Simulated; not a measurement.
Several starts with the same atoms were relaxed. Ge2H6O2. Multiplicity 1 throughout.

Calculation: PBE0/def2-TZVP, restricted.

```tsv
	start	first stationary point	final structure	point group	ΔE (kcal/mol)
A	[OH][GeH2][O][GeH3]	minimum	same bonds	C1	0.0
B	[OH][GeH]([OH])[GeH3]	minimum	same bonds	Cs	0.5
C	[OH][GeH2][GeH2][OH]	very flat minimum	same bonds	C2	6.7
```

ΔE is the electronic energy of the final structure above the lowest one found. Bonds are judged by distance (1.2 times the sum of covalent radii, 1.32 for bridging hydrogen, 1.5 where pieces are held stiffly; atoms across a flat four-ring of two O, N, S or halogen bridges, and doubly bridged s-block atoms, are not joined). These are local relaxations, not a global search. Each isomer stands in the conformation that its start led to.
